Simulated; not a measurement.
Harmonic frequencies (cm⁻¹) at PBE0-D4/def2-TZVP from the program: 62, 69, 88, 192, 222, 324, 343, 454, 516, 602, 703, 758, 810, 931, 1056, 1314, 1446, 1449, 1932, 1934, 2110, 3022, 3080, 3115.

Which molecule is it?
A. `CSC(=O)CCl`
B. `C[B]([GaH2])[TeH]`
C. `BB(C)F`
D. `C1=[CH][GeH2][SiH2]1`

B.

Wall-clock times of runs on species here: PBE0-D4/def2-TZVP vibrational analysis (4 runs), 75 s to 3.3 min each. They ran on 2 to 4 threads of various AMD EPYC, Arm Neoverse and Intel Xeon processors. Shared hosts; development build.
